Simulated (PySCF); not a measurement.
Molecule: `Cl[Si](Cl)(Cl)Br`, BrCl3Si.

Structure with atom numbers: `[Cl:1][Si:2]([Cl:3])([Cl:4])[Br:5]`.

Geometry PBE0-D3(BJ)/def2-SVP throughout; GIAO in PySCF 2.14, gas phase, one conformer, non-relativistic; equivalent atoms averaged; basis pcSseg-2.

Question: How do the absolute shieldings σ depend on the functional? (ppm; last column core-seconds on shared hosts with different chips, so compare them loosely; the GGAs took longer than the global hybrids here, which isn't the general rule, and the cause wasn't traced)

Answer: 
| functional | kind | Cl1/Cl3/Cl4 | Si2 | Br5 | core-s |
| --- | --- | --- | --- | --- | --- |
| HF | Hartree–Fock | 829.2 | 371.5 | 2443.3 | 32 |
| LDA | LDA | 653.6 | 279.2 | 2043.4 | 40 |
| PBE | GGA | 688.9 | 304.8 | 2116.8 | 46 |
| BLYP | GGA | 680.8 | 289.9 | 2093.4 | 47 |
| BP86 | GGA | 687.1 | 302.8 | 2109.6 | 44 |
| OPBE | GGA | 728.5 | 343.1 | 2194.0 | 44 |
| KT2 | GGA | 699.2 | 333.3 | 2133.4 | 46 |
| KT3 | GGA | 723.0 | 344.9 | 2176.3 | 46 |
| B97-D | GGA | 710.2 | 320.8 | 2137.3 | 46 |
| B3LYP | global hybrid | 716.4 | 303.1 | 2175.6 | 41 |
| PBE0 | global hybrid | 733.4 | 320.9 | 2219.3 | 41 |
| mPW1PW91 | global hybrid | 733.5 | 319.4 | 2217.2 | 41 |
| WP04 | global hybrid | 727.6 | 309.5 | 2160.6 | 24 |
| B97-2 | global hybrid | 742.0 | 329.7 | 2220.5 | 13 |
| BHandHLYP | global hybrid | 762.2 | 325.7 | 2283.1 | 24 |
| CAM-B3LYP | range-separated hybrid | 736.0 | 303.8 | 2215.7 | 34 |
| wB97X-D | range-separated hybrid | 743.5 | 317.6 | 2240.4 | 33 |
| LC-wPBE | range-separated hybrid | 768.9 | 320.1 | 2281.2 | 37 |

Question: Which nucleus moves most, in ppm?

Answer: Br5 (bromine bonded to Si): from 2043.4 ppm with LDA to 2443.3 ppm with HF. The smallest spread is 92.3 ppm, at Si2.

Relativistic effects, spin–orbit coupling among them, are left out; they matter for Br and for the light atoms bonded to it.

Hardware for the timed runs behind this: one thread of various AMD EPYC and Arm Neoverse processors. The machines were shared with other jobs.
